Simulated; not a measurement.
Reactions of AlBH8Si2 (`[SiH3][BH][AlH][SiH3]`).

Gas-phase electronic energies from the program, PBE0-D4/def2-TZVP geometries. CBS: MP2 limit from def2 TZ/QZ plus the TZ coupled-cluster correction, frozen cores. This one scheme is used for every species. DFT in def2-TZVPP. For Se outer-core shells are correlated without core-valence functions, which leaves a few kJ/mol of doubt a bond. Scalar relativity is left out up to krypton. Each species was taken in one conformer, which may not be the lowest.

| reaction | CCSD(T)/CBS(def2) (eV) |
| --- | --- |
| `[SiH3][BH][AlH][SiH3]` + `C[SiH2][AlH][OH]` → `C[SiH2][AlH][O][SiH3]` + `[BH2][AlH][SiH3]` | -1.15 |
| `[SiH3][BH][AlH][SiH3]` + H₂ → `[BH2][AlH][SiH3]` + SiH₄ | ? |
| `[SiH3][BH][AlH][SiH3]` + `C[SeH]` → `C[Se]B[SiH3]` + `[AlH2][SiH3]` | ? |
| `[SiH3][BH][AlH][SiH3]` → `[BH2][AlH][SiH3]` + `[SiH2]` | 2.41 |
| `[SiH3][BH][AlH][SiH3]` + `BBCC` → `CCBB[SiH3]` + `[BH2][AlH][SiH3]` | ? |
| `[SiH3][BH][AlH][SiH3]` + `O[CH2][ZnH]` → `[SiH3]O[CH2][ZnH]` + `[BH2][AlH][SiH3]` | -1.03 |
| `[SiH3][BH][AlH][SiH3]` + HCl → `[SiH3]BCl` + `[AlH2][SiH3]` | -1.09 |
| `[SiH3][BH][AlH][SiH3]` + CH₃NH₂ → `CNB[SiH3]` + `[AlH2][SiH3]` | -1.79 |
| `[SiH3][BH][AlH][SiH3]` + `OC(F)[SiH3]` → `FC([SiH3])O[SiH3]` + `[BH2][AlH][SiH3]` | -0.89 |
| `[SiH3][BH][AlH][SiH3]` + dimethylamine → `CN(C)B[SiH3]` + `[AlH2][SiH3]` | -1.82 |

(1) Fill in the missing values. (Estimate.)

Largest T1 diagnostic: 0.014, for `O[CH2][ZnH]`.

Answers

(1) The program gave: `[SiH3][BH][AlH][SiH3]` + H₂ → `[BH2][AlH][SiH3]` + SiH₄: -0.25 eV; `[SiH3][BH][AlH][SiH3]` + `C[SeH]` → `C[Se]B[SiH3]` + `[AlH2][SiH3]`: -1.29 eV; `[SiH3][BH][AlH][SiH3]` + `BBCC` → `CCBB[SiH3]` + `[BH2][AlH][SiH3]`: +0.01 eV.

Wall-clock times of runs on species here (2 to 15 atoms): PBE0-D4/def2-TZVPP single point (22 runs), 0.05 to 4.3 s each on 2 to 4 threads; CCSD(T)/def2-TZVPP single point (20 runs), 0.1 s to 12 min each on 2 to 4 threads, plus one NVIDIA H100 GPU for one of the runs. They ran on various AMD EPYC, Arm Neoverse and Intel Xeon processors (where recorded). Some hosts and some GPUs were shared with other jobs. The program was a development build.
